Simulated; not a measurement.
Species: Hf40+. Configuration: [Ar] 3d10 4s2 4p2. All-electron calculation, scalar-relativistic Kohn-Sham, PBE, spin-polarised, spherical densities, point nucleus; open shells are filled with parallel spins first (spin-orbit coupling, left out, can overturn this in heavy ions). Program: a radial shooting solver on a logarithmic mesh with Libxc functionals.

Normalised radial functions P(r) = r R(r), r in bohr:

r,3d down,4p down,4d up
0.001611,0.0001,0.0110,0.0001
0.002048,0.0002,0.0164,0.0002
0.002603,0.0004,0.0246,0.0003
0.003309,0.0009,0.0366,0.0006
0.004207,0.0016,0.0544,0.0011
0.005348,0.0031,0.0803,0.0020
0.006798,0.0060,0.1175,0.0039
0.008642,0.0113,0.1700,0.0073
0.01099,0.0214,0.2419,0.0138
0.01397,0.0398,0.3364,0.0258
0.01775,0.0731,0.4535,0.0473
0.02257,0.1315,0.5858,0.0848
0.02869,0.2305,0.7131,0.1481
0.03677,0.3974,0.7979,0.2536
0.04674,0.6445,0.7742,0.4068
0.05942,0.9910,0.5794,0.6140
0.07554,1.4259,0.1749,0.8550
0.09603,1.8906,-0.3916,1.0669
0.1221,2.2679,-0.9338,1.1344
0.1552,2.4062,-1.1451,0.9137
0.1973,2.1958,-0.7528,0.3154
0.2508,1.6640,0.2194,-0.5703
0.3188,1.0008,1.3031,-1.4124
0.4053,0.4504,1.8337,-1.7804
0.5152,0.1404,1.5365,-1.4864
0.655,0.0274,0.8155,-0.8272
0.8327,0.0030,0.2611,-0.2898
1.059,0.0001,0.0456,-0.0576
1.346,0.0000,0.0038,-0.0057

3d down: eigenvalue -3421.2 eV, 0 radial nodes, <r> = 0.184 bohr, 90 % of the charge inside 0.284 bohr. 4p down (empty): eigenvalue -1878.0 eV, 2 radial nodes at r = 0.0818, 0.239 bohr, <r> = 0.423 bohr, 90 % of the charge inside 0.603 bohr. 4d up (empty): eigenvalue -1706.0 eV, 1 radial node at r = 0.216 bohr, <r> = 0.419 bohr, 90 % of the charge inside 0.608 bohr.

The calculation behind this took 0.26 s of wall time on one thread of Arm Neoverse N1. The host was shared with other jobs.
